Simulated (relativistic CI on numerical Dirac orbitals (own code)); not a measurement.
# Level scheme of At¹⁹⁺

These numbers are calculated, not measured: Dirac-Coulomb-Breit CI, KLI orbitals optimised for each configuration, model QED, unscaled Slater integrals (own radial code, finite nucleus).

CI space (outside the closed core [Kr] 4d10): 4f14.5s2.5p4, 4f14.5s.5p5, 4f14.5s2.5p3.5d, 4f14.5p6, 4f14.5s.5p4.5d, 4f13.5s2.5p5, 4f14.5s2.5p3.5f, 4f14.5s.5p4.5f, 4f14.5s2.5p3.5g, 4f14.5s2.5p3.6s, 4f14.5p5.5d, 4f14.5s.5p3.5d2, 4f14.5s.5p4.5g, 4f13.5s2.5p4.5d, 4f14.5s2.5p3.6p, 4f14.5s2.5p2.5d.5f, 4f14.5p5.6s, 4f14.5s.5p4.6s, 4f14.5s2.5p3.6d, 4f14.5s.5p3.5d.6s, 4f14.5s2.5p2.5d2, 4f14.5s2.5p.5d3, 4f14.5s.5p2.5d3, 4f14.5s2.5p.5d2.5f, 4f14.5s.5p2.5d2.5f, 4f14.5p4.5d2, 4f14.5p3.5d3, 4f13.5p5.5d2, 4f14.5p3.5d2.5f, 4f14.5s2.5p2.5d.6s, 4f14.5s2.5p.5d2.6s, 4f14.5s.5p2.5d2.6s, 4f14.5s2.5p.5d.5f.6s, 4f14.5s.5p2.5d.5f.6s, 4f14.5p5.5f, 4f13.5p6.5f, 4f14.5s2.5p2.6s2, 4f14.5s2.5p.5d.6s2, 4f14.5s.5p2.5d.6s2, 4f14.5s2.5p.5f.6s2, 4f14.5s.5p2.5f.6s2. Double excitations out of closed p, d and f shells are left out; levels of such configurations are missing from the list, as are those of other unlisted configurations, and high levels can miss mixing partners. These lack a partner that the ground configuration has and come out too high: 4f13.5s2.5p4.5d, 4f14.5s2.5p3.5g, 4f14.5s.5p4.5g, 4f14.5s2.5p3.6p, 4f14.5s2.5p3.6d.

The lowest level is 4f14.5s2.5p4 3P_2, with 70 % of that term; Hund's rules for 4f14.5s2.5p4 give 3P with J = 2, in agreement.

```tsv
No.	Configuration	Term	J	E (cm⁻¹)	%	jj configuration (%)
1	4f14.5s2.5p4	3P	2	0	70	5p3/2^2 (99)
2	4f14.5s2.5p4	1S	0	38577	60	5p3/2^2 (98)
3	4f14.5s2.5p4	3P	1	289412	99	5p1/2 5p3/2^3 (99)
4	4f14.5s2.5p4	1D	2	309097	70	5p1/2 5p3/2^3 (98)
5	4f14.5s2.5p4	3P	0	614943	60	5p3/2^4 (98)
6	5p3(2D°).5d	3F°	2	633958	28	5p3/2 5d3/2 (94)
7	5p3(4S°).5d	5D°	1	641521	27	5p3/2 5d3/2 (89)
8	5p3(2P°).5d	3P°	0	646416	55	5p3/2 5d3/2 (97)
9	5p3(2P°).5d	3F°	3	649288	28	5p3/2 5d3/2 (90)
10	4f14.5s.5p5	3P°	2	672597	42	5p3/2 5d5/2 (53)
11	5p3(2P°).5d	3F°	4	693045	46	5p3/2 5d5/2 (98)
12	5p3(2D°).5d	3P°	1	748505	28	5p3/2 5d5/2 (58)
13	5p3(2P°).5d	3D°	3	750595	31	5p3/2 5d5/2 (83)
14	4f14.5s.5p5	3P°	2	752502	44	5s 5p3/2^3 (44)
15	5p3(2P°).5d	3D°	1	793276	38	5s 5p3/2^3 (43)
16	5p3(4S°).5d	5D°	0	904247	44	5p1/2 5p3/2^2 5d3/2 (89)
17	5p3(2D°).5d	3D°	1	906038	47	5p1/2 5p3/2^2 5d3/2 (93)
18	5p3(2D°).5d	3F°	2	907675	44	5p1/2 5p3/2^2 5d3/2 (96)
19	5p3(2D°).5d	3F°	3	921993	39	5p1/2 5p3/2^2 5d3/2 (91)
20	5p3(2D°).5d	3G°	4	941911	54	5p1/2 5p3/2^2 5d3/2 (95)
21	5p3(2D°).5d	3D°	3	957952	60	5p1/2 5p3/2^2 5d5/2 (96)
22	4f14.5s.5p5	3P°	0	959986	37	5p1/2 5p3/2^2 5d5/2 (60)
23	5p3(4S°).5d	5D°	4	961386	49	5p1/2 5p3/2^2 5d5/2 (96)
24	5p3(2P°).5d	3F°	2	964658	58	5p1/2 5p3/2^2 5d3/2 (91)
25	5p3(2D°).5d	3D°	1	967067	34	5p1/2 5p3/2^2 5d5/2 (75)
26	5p3(2D°).5d	3F°	4	985080	66	5p1/2 5p3/2^2 5d5/2 (96)
27	5p3(2D°).5d	3G°	5	991672	99	5p1/2 5p3/2^2 5d5/2 (99)
28	5p3(2D°).5d	3P°	2	1002223	43	5p1/2 5p3/2^2 5d3/2 (80)
29	5p3(2D°).5d	3S°	1	1002501	43	5p1/2 5p3/2^2 5d3/2 (78)
30	5p3(4S°).5d	3D°	3	1003410	53	5p1/2 5p3/2^2 5d3/2 (85)
```

Energies count from the lowest computed level; ° marks odd parity. Percentages are summed over parent terms; the parents shown are those of the largest component, closed shells are left out there. Filled j subshells are mostly left out of the jj labels.

The mean weight of the leading LS term, summed over parents, in these 30 levels is 50 %, and that of the leading jj configuration (from the same eigenvectors) 85 %, so jj coupling describes them better and the LS labels are nominal.

At this charge energies of transitions that change n are usually good to better than 1 %, and those within a shell (Δn = 0) to a few per cent.

LS names give the leading component of a level, which can be under half, so a name can repeat, a term be missing and a line seem to break the LS rules.

Run time: the calculation behind this needed 19 s (wall time) on one thread of Arm Neoverse V2. The host was shared with other jobs, which can slow a run.
